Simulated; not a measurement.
Reactions of C₂H₅FS₂Si, SMILES `FCC(=S)[SiH2]S`.

Isolated molecules relaxed with PBE0-D4/def2-TZVP; ΔE leaves out vibrations. CCSD(T)/CBS adds triple-zeta CCSD(T) − MP2 to the extrapolated MP2 energy (def2 sets, frozen cores). This one scheme is used for every species. Double bonds are as drawn, so ΔE can hold a change between cis and trans. DFT in def2-TZVPP. Each species was taken in one conformer, which may not be the lowest.

```json
{"reaction": "`FCC(=S)[SiH2]S` → `FCC(=S)S` + `[SiH2]`", "ωB97X-V (kJ/mol)": "311", "CCSD/CBS(def2) (kJ/mol)": "303", "PBE-D4 (kJ/mol)": "298"}
{"reaction": "`FCC(=S)[SiH2]S` + H₂S → `FCC(=S)S` + `[SiH3]S`", "ωB97X-V (kJ/mol)": "11", "CCSD/CBS(def2) (kJ/mol)": "17", "PBE-D4 (kJ/mol)": "4"}
{"reaction": "`FCC(=S)[SiH2]S` + CH₃NH₂ → `N[SiH2]S` + `CC(=S)CF`", "ωB97X-V (kJ/mol)": "-118", "CCSD/CBS(def2) (kJ/mol)": "-120", "PBE-D4 (kJ/mol)": "-103"}
{"reaction": "`FCC(=S)[SiH2]S` → `F/C=C(\\[SiH3])SS`", "ωB97X-V (kJ/mol)": "73", "CCSD/CBS(def2) (kJ/mol)": "79", "PBE-D4 (kJ/mol)": "69"}
{"reaction": "`FCC(=S)[SiH2]S` + NH₃ → `NC(=S)CF` + `[SiH3]S`", "ωB97X-V (kJ/mol)": "-42", "CCSD/CBS(def2) (kJ/mol)": "-28", "PBE-D4 (kJ/mol)": "-35"}
{"reaction": "`FCC(=S)[SiH2]S` → `[CH]F` + `S=C[SiH2]S`", "ωB97X-V (kJ/mol)": "392", "CCSD/CBS(def2) (kJ/mol)": "379", "PBE-D4 (kJ/mol)": "411"}
{"reaction": "`FCC(=S)[SiH2]S` + `OCF` → `FCOCF` + `S=C[SiH2]S`", "ωB97X-V (kJ/mol)": "23", "CCSD/CBS(def2) (kJ/mol)": "23", "PBE-D4 (kJ/mol)": "37"}
{"reaction": "`FCC(=S)[SiH2]S` + H₂ → `S=C[SiH2]S` + `CF`", "ωB97X-V (kJ/mol)": "-32", "CCSD/CBS(def2) (kJ/mol)": "-42", "PBE-D4 (kJ/mol)": "-19"}
{"reaction": "`FCC(=S)[SiH2]S` → `C=C(S)S[SiH2]F`", "ωB97X-V (kJ/mol)": "-169", "CCSD/CBS(def2) (kJ/mol)": "-179", "PBE-D4 (kJ/mol)": "-159"}
{"reaction": "`FCC(=S)[SiH2]S` + `N=CO` → `O/C=N/CF` + `S=C[SiH2]S`", "ωB97X-V (kJ/mol)": "16", "CCSD/CBS(def2) (kJ/mol)": "16", "PBE-D4 (kJ/mol)": "25"}
```

Task: Give the CCSD(T)/CBS values in the same order. (Best estimate.)

Result: Computed: 306, 16, -116, 81, -22, 386, 28, -33, -176, 20 kJ/mol.

Largest T1 diagnostic: 0.018, for `[CH]F`.

Wall-clock times of runs on species here (2 to 11 atoms): PBE-D4/def2-TZVPP single point (20 runs), 0.1 to 3.9 s each; PBE0-D4/def2-TZVPP single point (20 runs), 0.05 to 5.5 s each; wB97X-V/def2-TZVPP single point (20 runs), 0.15 to 13 s each; PBE0-D4/def2-TZVP relaxation (20 runs), 0.15 s to 2.5 min each; CCSD(T)/def2-TZVPP single point (20 runs), 0.1 s to 6.7 min each; PBE0-D4/def2-TZVP vibrational analysis (17 runs), 0.15 s to 3 min each. They ran on 2 to 4 threads of various AMD EPYC, Arm Neoverse and Intel Xeon processors (where recorded). Some hosts were shared, so the times are rough. The program was a development build.
